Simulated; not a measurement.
Results of a calculation; reference values are marked as such.
All-electron atom: Ca in [Ar] 4s2.

Level of theory: scalar-relativistic Kohn-Sham, LDA (Slater exchange, Perdew-Zunger correlation), spin-polarised, spherical densities, point nucleus (a radial shooting solver on a logarithmic mesh with Libxc functionals).

Energy parts (eV):
total: -18468.070
kinetic: 18581.854
electron-nucleus: -43906.924
Hartree: 7790.357
exchange-correlation: -933.356

Orbitals (lengths in bohr, moments of r in powers of bohr; r(90%) holds 90 % of the orbital's charge):
| orbital | occ. | eigenvalue (eV) | <r^4> | <1/r> | <r> | r(90%) |
|---|---|---|---|---|---|---|
| 1s | 2 | -3938.023 | 0.0001639 | 19.70 | 0.07702 | 0.138 |
| 2s | 2 | -413.1206 | 0.04447 | 4.034 | 0.3655 | 0.569 |
| 2p | 6 | -334.5861 | 0.03716 | 3.945 | 0.3284 | 0.542 |
| 3s | 2 | -46.8227 | 3.950 | 1.211 | 1.158 | 1.74 |
| 3p | 6 | -27.9772 | 6.603 | 1.079 | 1.274 | 1.97 |
| 4s | 2 | -3.8688 | 538.6 | 0.3273 | 3.972 | 5.97 |

The highest occupied level is 4s at -3.869 eV. For comparison, the ionisation energy in NIST's Atomic Spectra Database is 6.113 eV (measured). In exact Kohn-Sham theory the highest level is minus the ionisation energy, but local and semilocal functionals leave it too shallow, through self-interaction and a potential that decays too fast; potentials with the right tail come closer.

Cost: the run behind this took 0.13 s of wall time on one thread (processor not recorded).
